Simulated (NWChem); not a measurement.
|  | SMILES | formula | geometry optimised at |
|---|---|---|---|
| A | FC[SiH2][SiH2]F | CH6F2Si2 | PBE0/def2-SVP |
| B | Cn1cccc1B(O)O | C5H8BNO2 | PBE0/def2-SVP |
| C | [I][ZrH2][I] | ZrH2I2 | PBE-D3(BJ)/def2-SVP |
| D | [CH3][Sn][Cl] | CH3ClSn, singlet | PBE0/def2-SVP |

Q: Rank by dipole moment, lowest first, as NWChem gives it at PW6B95/def2-SVP; def2 core potentials past Kr. Flexible species stand in one conformer each, which need not be the lowest.

A: C (0.09 D), A (1.47 D), D (2.81 D), B (3.33 D)
